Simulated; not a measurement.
Input (LC-wPBE/def2-TZVPD):

Input:
```yaml
crystal:
  periodic: [false, false, false]
  atoms:
    - {symbol: B, position_ang: [-0.63997598, -0.46592118, -0.04260013]}
    - {symbol: Br, position_ang: [-0.74773772, 1.20691781, -0.91323489]}
    - {symbol: Br, position_ang: [0.83916286, -1.14035765, 0.91932062]}
basis:
  gaussian:
    orbitals: def2-TZVPD
hamiltonian:
  xc: {name: LC-wPBE}
magnetization: {spin_polarized: true, initial_magnetization: 1}
output: {forces: true}
```

Output:

```
Functional definition: LC-wPBE
integrals: 0.10 GiB planned
1005 factors; their error is unknown
integrals: 0.13 GiB planned
302 factors; integrals over basis functions are off by at most 1.2e-4 eV
mean field: 0.94 GiB planned
mean field evaluation 1: about -140747.9090 eV, gradient 1.0e1 eV
mean field evaluation 2: about -140748.4831 eV, gradient 6.1e0 eV
mean field evaluation 4: about -140748.7424 eV, gradient 1.1e0 eV
mean field evaluation 8: about -140748.7654 eV, gradient 4.3e-2 eV
mean field evaluation 16: about -140748.7573 eV, gradient 3.0e-4 eV
mean field -140748.75734777 eV, -5172.4214295962 hartree, gradient 4.0e-5 eV, S^2 0.754674; 0 other end points of the search recorded, 0 dependent functions left out
the calculation of the forces begins
reference -140748.75734777 eV, -5172.4214295964 hartree; 38, 37 occupied and 113, 114 virtual orbitals, 1005 factors
Total energy: -140748.75734777 eV, -5172.4214295964 hartree
Atom 0 at    -0.639976    -0.465921    -0.042600 Å, force     0.309163     0.225080     0.020579 eV/Å
Atom 1 at    -0.747738     1.206918    -0.913235 Å, force     0.056134    -0.424221     0.233045 eV/Å
Atom 2 at     0.839163    -1.140358     0.919321 Å, force    -0.365297     0.199141    -0.253624 eV/Å
Dipole moment:     0.049936     0.036355     0.003324 e Å
```

It need not be the lowest isomer of its formula.
